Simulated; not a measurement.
Program: an electronic-structure code.

Input:

```yaml
crystal:
  periodic: [false, false, false]
  atoms:
    - { symbol: C, position_ang: [1.480914, -0.677397, -1.149133] }
    - { symbol: C, position_ang: [0.649321, -0.13228, -0.255399] }
    - { symbol: Sn, position_ang: [0.674627, -0.82927, 1.777389] }
    - { symbol: C, position_ang: [-0.290927, 0.97866, -0.633393] }
    - { symbol: C, position_ang: [-1.752402, 0.628929, -0.432753] }
    - { symbol: F, position_ang: [-0.113017, 1.332291, -1.957818] }
    - { symbol: H, position_ang: [2.174225, -1.481655, -0.886185] }
    - { symbol: H, position_ang: [1.494553, -0.324054, -2.185649] }
    - { symbol: H, position_ang: [0.842819, 0.501948, 2.846211] }
    - { symbol: H, position_ang: [2.007178, -1.890756, 1.929529] }
    - { symbol: H, position_ang: [-0.778829, -1.654155, 2.164071] }
    - { symbol: H, position_ang: [-0.039746, 1.873757, -0.031304] }
    - { symbol: H, position_ang: [-2.009372, -0.265663, -1.019038] }
    - { symbol: H, position_ang: [-2.386797, 1.46378, -0.762501] }
    - { symbol: H, position_ang: [-1.974446, 0.425165, 0.625474] }
basis:
  gaussian: { orbitals: def2-SVP }
hamiltonian:
  xc: pbe0
  dispersion: d4
neb:
  order_check: false
  images: 9
  f_tol: 0.05
  max_iterations: 8
  initial_path: linear
  final_atoms:
    - { symbol: C, position: [1.23088733, -0.97526907, -1.22360973] }
    - { symbol: C, position: [0.59124946, -0.25666576, -0.29538515] }
    - { symbol: Sn, position: [0.66581709, -0.87638977, 1.76072698] }
    - { symbol: C, position: [-0.16240011, 0.99452297, -0.65235793] }
    - { symbol: C, position: [-1.64287043, 0.91959855, -0.33482639] }
    - { symbol: F, position: [-0.02687543, 1.27162991, -1.9994379] }
    - { symbol: H, position: [1.78723257, -1.88466613, -0.97731072] }
    - { symbol: H, position: [1.22020208, -0.66564682, -2.2743428] }
    - { symbol: H, position: [-0.8724317, -1.40748949, 2.30194385] }
    - { symbol: H, position: [1.16066016, 0.43770136, 2.74666675] }
    - { symbol: H, position: [1.79379187, -2.15916398, 1.85848916] }
    - { symbol: H, position: [0.28921327, 1.84647259, -0.10751625] }
    - { symbol: H, position: [-2.0988427, 0.07029036, -0.86503972] }
    - { symbol: H, position: [-2.1416936, 1.84632865, -0.65231746] }
    - { symbol: H, position: [-1.81583884, 0.78804665, 0.74381832] }
```

Command:

```bash
$ dft run input.yaml --threads 2 --pin off --max-ram 3072MiB --backend cpu --events-out ev --progress --plain --runs-dir out
```

**Question.** What happens when this is run?

**Answer.** The program refused the input.

```
Error: 15 input errors — fix all and re-run
  1. invalid value for `neb.final_atoms`: atom 0 takes position alone, and under basis.gaussian position_ang alone
  2. invalid value for `neb.final_atoms`: atom 1 takes position alone, and under basis.gaussian position_ang alone
  3. invalid value for `neb.final_atoms`: atom 2 takes position alone, and under basis.gaussian position_ang alone
  4. invalid value for `neb.final_atoms`: atom 3 takes position alone, and under basis.gaussian position_ang alone
  5. invalid value for `neb.final_atoms`: atom 4 takes position alone, and under basis.gaussian position_ang alone
  6. invalid value for `neb.final_atoms`: atom 5 takes position alone, and under basis.gaussian position_ang alone
  7. invalid value for `neb.final_atoms`: atom 6 takes position alone, and under basis.gaussian position_ang alone
[...]
 13. invalid value for `neb.final_atoms`: atom 12 takes position alone, and under basis.gaussian position_ang alone
 14. invalid value for `neb.final_atoms`: atom 13 takes position alone, and under basis.gaussian position_ang alone
 15. invalid value for `neb.final_atoms`: atom 14 takes position alone, and under basis.gaussian position_ang alone
```

Run time: the PBE0-D4/def2-SVP path search behind this (15 atoms in its input) lasted 0.03 s of wall time on 2 threads of Arm Neoverse V1. The host was shared, so the time is rough. The program was a development build.
